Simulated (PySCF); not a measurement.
Ionisation energy of U⁸¹⁺ by level of theory

U⁸¹⁺ [Ne] 3s1 [3s1/2^1, M_J = 1/2] → U⁸²⁺ [Ne], as a difference of total energies. Calculation: PySCF 2.14, in an even-tempered Gaussian basis (17 s from 34 bohr⁻², ratio 2.4; 15 p from 44 bohr⁻², ratio 2.4; 4 d from 140 bohr⁻², ratio 2.6; 4 f from 210 bohr⁻², ratio 2.6); the two-component X2C-1e Hamiltonian. Correlated levels: 1s2 frozen; the 50 highest virtual spinors dropped. "Screened" scales the spin-orbit matrix elements by Boettger's factors to mimic the two-electron term; Breit and QED terms are absent.

```tsv
method	ionisation energy (eV)
GHF (spin-free)	12182.3
GMP2 (spin-free)	12183.2
GHF (screened spin-orbit)	12179.6
GMP2 (screened spin-orbit)	12180.5
```

Breit and QED terms and the two-electron picture change are absent.

For comparison: 12160 ± 160 eV (theoretical estimate listed by NIST; NIST Atomic Spectra Database, ionization energies).
